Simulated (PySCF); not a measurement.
How methods differ on the ionisation energy of Es⁸³⁺

Es⁸³⁺ [Ne] 3s2 3p4 (3P) → Es⁸⁴⁺ [Ne] 3s2 3p3 (4S), as a difference of total energies. Calculation: PySCF 2.14, in an even-tempered Gaussian basis (16 s from 30 bohr⁻², ratio 2.5; 13 p from 39 bohr⁻², ratio 2.5; 4 d from 150 bohr⁻², ratio 2.7; 4 f from 230 bohr⁻², ratio 2.7); the spin-free X2C one-electron Hamiltonian (Gaussian nucleus). Correlated levels: outer shells: 1s2 frozen; virtual orbitals above 40 to 60 times the deepest correlated orbital energy dropped. The calculations carry no spin-orbit coupling.

```
                method  ionisation energy (eV)
                   UHF                 12348.0
                   LDA                 12349.8
                   PBE                 12352.7
                  PBE0                 12352.0
                r2SCAN                 12352.1
                  TPSS                 12353.3
                  MN15                 12376.4
    MP2 (outer shells)                 12349.6
SCS-MP2 (outer shells)                 12349.6
```

Spin-orbit coupling is strong in these open shells (close to jj coupling). The scalar numbers leave it out and a first-order estimate fails, so it can dominate the gap to the real levels.

The ground level that NIST lists for one species does not belong to the high-spin term computed here, so part of any gap is the choice of state.

Breit and QED terms and the two-electron picture change are absent.

For comparison: 11930 ± 190 eV (theoretical estimate listed by NIST; NIST Atomic Spectra Database, ionization energies).
